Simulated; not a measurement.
Es4+, configuration [Rn] 5f9. All-electron calculation, scalar-relativistic Kohn-Sham, LDA (Slater exchange, Perdew-Wang correlation), spin-unpolarised, spherical densities, point nucleus. Program: a radial shooting solver on a logarithmic mesh with Libxc functionals.

Radial electron density D(r) = 4 pi r^2 rho(r):

```
   r/bohr * D(r) (the largest magnitude, 199, reaches the edge; | marks zero)
0.0006751 |     *
0.0007859 |      *
0.0009077 |       *
 0.001048 |         *
 0.001211 |           *
 0.001398 |             *
 0.001615 |               *
  0.00188 |                 *
 0.002171 |                    *
 0.002507 |                       *
 0.002895 |                          *
 0.003344 |                             *
 0.003862 |                                *
 0.004496 |                                   *
 0.005192 |                                     *
 0.005996 |                                       *
 0.006925 |                                        *
 0.007997 |                                        *
 0.009236 |                                       *
  0.01075 |                                     *
  0.01242 |                                   *
  0.01434 |                                  *
  0.01656 |                                  *
  0.01913 |                                    *
  0.02227 |                                        *
  0.02572 |                                             *
   0.0297 |                                                  *
   0.0343 |                                                     *
  0.03961 |                                                      *
  0.04575 |                                                    *
  0.05326 |                                               *
  0.06151 |                                           *
  0.07103 |                                           *
  0.08203 |                                              *
  0.09474 |                                                   *
   0.1094 |                                                     *
   0.1274 |                                                 *
   0.1471 |                                         *
   0.1699 |                                   *
   0.1962 |                                  *
   0.2266 |                                     *
   0.2638 |                                       *
   0.3046 |                                   *
   0.3518 |                           *
   0.4063 |                  *
   0.4692 |              *
   0.5419 |             *
   0.6309 |             *
   0.7286 |           *
   0.8415 |        *
   0.9718 |      *
    1.122 |    *
    1.296 |   *
    1.509 |  *
    1.743 | *
    2.012 |*
    2.324 *
    2.684 *
      3.1 *
    3.609 *
    4.168 *
    4.813 *
```

D(r) has 4 maxima, at r = 0.00732, 0.0381, 0.108, 0.260 bohr, and minima at 0.0153, 0.0672, 0.187 bohr, inside which lie 1.81, 10.75, 30.24 electrons.

Cost: the calculation behind this took 0.18 s of wall time on one thread (processor not recorded).
